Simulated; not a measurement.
Reactions of `C[SiH](Cl)[SbH2]`.

Program: an electronic-structure code. Geometries: PBE0-D4/def2-TZVP. ΔE: electronic, gas phase. CBS: MP2 limit from def2 TZ/QZ plus the TZ coupled-cluster correction, frozen cores. This one scheme is used for every species. DFT in def2-TZVPP. Elements past krypton have def2 core potentials. For Cd, Sb, Sn outer-core shells are correlated without core-valence functions, which leaves a few kJ/mol of doubt a bond. Each species was taken in one conformer, which may not be the lowest. Close contacts that the SMILES don't draw, and that count in the energies: Al···Cl 2.52 Å in `C[SiH](Cl)[SiH2][AlH2]`.

```json
{"reaction": "`C[SiH](Cl)[SbH2]` + CH₃OH → `CO[SiH](C)Cl` + stibine", "CCSD/CBS(def2) (kcal/mol)": "-17.8", "r2SCAN-D4 (kcal/mol)": "-18.4", "PBE0-D4 (kcal/mol)": "-15.3", "ωB97X-V (kcal/mol)": "-19.2", "CCSD(T)/CBS(def2) (kcal/mol)": "-17.2"}
{"reaction": "`C[SiH](Cl)[SbH2]` + `C[CH2][Cd][NH2]` → `C[CH](C)[Cd][NH2]` + `Cl[SiH2][SbH2]`", "CCSD/CBS(def2) (kcal/mol)": "14.2", "r2SCAN-D4 (kcal/mol)": "14.5", "PBE0-D4 (kcal/mol)": "14.3", "ωB97X-V (kcal/mol)": "14.1", "CCSD(T)/CBS(def2) (kcal/mol)": "14.1"}
{"reaction": "`C[SiH](Cl)[SbH2]` + `C#CO` → `C#C[O][SbH2]` + `C[SiH2]Cl`", "CCSD/CBS(def2) (kcal/mol)": "4.3", "r2SCAN-D4 (kcal/mol)": "3.8", "PBE0-D4 (kcal/mol)": "6.9", "ωB97X-V (kcal/mol)": "2.8", "CCSD(T)/CBS(def2) (kcal/mol)": "4.5"}
{"reaction": "`C[SiH](Cl)[SbH2]` + HCl → `[Cl][SbH2]` + `C[SiH2]Cl`", "CCSD/CBS(def2) (kcal/mol)": "-6.3", "r2SCAN-D4 (kcal/mol)": "-6.2", "PBE0-D4 (kcal/mol)": "-4.5", "ωB97X-V (kcal/mol)": "-7.2", "CCSD(T)/CBS(def2) (kcal/mol)": "-5.4"}
{"reaction": "`C[SiH](Cl)[SbH2]` + `C[O][SnH]([OH])[Cl]` → `C[O][SnH]([Cl])[O]C` + `Cl[SiH2][SbH2]`", "CCSD/CBS(def2) (kcal/mol)": "26.0", "r2SCAN-D4 (kcal/mol)": "26.2", "PBE0-D4 (kcal/mol)": "26.1", "ωB97X-V (kcal/mol)": "24.7", "CCSD(T)/CBS(def2) (kcal/mol)": "26.2"}
{"reaction": "`C[SiH](Cl)[SbH2]` + H₂S → `[SH][SbH2]` + `C[SiH2]Cl`", "CCSD/CBS(def2) (kcal/mol)": "-2.2", "r2SCAN-D4 (kcal/mol)": "-2.3", "PBE0-D4 (kcal/mol)": "-1.1", "ωB97X-V (kcal/mol)": "-2.5", "CCSD(T)/CBS(def2) (kcal/mol)": "-1.9"}
{"reaction": "`C[SiH](Cl)[SbH2]` + `[AlH2][SiH3]` → `C[SiH](Cl)[SiH2][AlH2]` + stibine", "CCSD/CBS(def2) (kcal/mol)": "1.9", "r2SCAN-D4 (kcal/mol)": "-2.0", "PBE0-D4 (kcal/mol)": "-2.0", "ωB97X-V (kcal/mol)": "-0.7", "CCSD(T)/CBS(def2) (kcal/mol)": "0.8"}
{"reaction": "`C[SiH](Cl)[SbH2]` + silanol → `[SiH3][O][SbH2]` + `C[SiH2]Cl`", "CCSD/CBS(def2) (kcal/mol)": "6.4", "r2SCAN-D4 (kcal/mol)": "7.3", "PBE0-D4 (kcal/mol)": "9.8", "ωB97X-V (kcal/mol)": "5.4", "CCSD(T)/CBS(def2) (kcal/mol)": "7.0"}
{"reaction": "`C[SiH](Cl)[SbH2]` + NH₃ → `[NH2][SbH2]` + `C[SiH2]Cl`", "CCSD/CBS(def2) (kcal/mol)": "14.5", "r2SCAN-D4 (kcal/mol)": "14.9", "PBE0-D4 (kcal/mol)": "16.7", "ωB97X-V (kcal/mol)": "13.1", "CCSD(T)/CBS(def2) (kcal/mol)": "14.9"}
{"reaction": "`C[SiH](Cl)[SbH2]` + H–F → `C[SiH](F)Cl` + stibine", "CCSD/CBS(def2) (kcal/mol)": "-26.7", "r2SCAN-D4 (kcal/mol)": "-28.3", "PBE0-D4 (kcal/mol)": "-24.1", "ωB97X-V (kcal/mol)": "-28.7", "CCSD(T)/CBS(def2) (kcal/mol)": "-25.6"}
```

Largest T1 diagnostic: 0.015, for `C#C[O][SbH2]`.

Wall times of runs on species here (2 to 14 atoms): PBE0-D4/def2-TZVPP single point (24 runs), 0.15 to 15 s each on 2 to 4 threads, plus one NVIDIA H100 GPU for one of the runs; r2SCAN-D4/def2-TZVPP single point (24 runs), 0.45 to 19 s each on 2 to 4 threads, plus one NVIDIA H100 GPU for one of the runs; wB97X-V/def2-TZVPP single point (24 runs), 0.4 to 29 s each on 2 to 4 threads, plus one NVIDIA H100 GPU for one of the runs; CCSD(T)/def2-TZVPP single point (24 runs), 0.25 s to 6.3 min each on 2 to 4 threads, plus one NVIDIA H100 GPU for 3 of the runs; PBE0-D4/def2-TZVP relaxation (24 runs), 0.6 to 77 s each on 2 to 4 threads, plus one NVIDIA H100 GPU for 3 of the runs; PBE0-D4/def2-TZVP vibrational analysis (20 runs), 1.2 s to 3.2 min each on 2 to 4 threads. They ran on various AMD EPYC, Arm Neoverse and Intel Xeon processors (where recorded). Some hosts and some GPUs were shared with other jobs. The program was a development build.
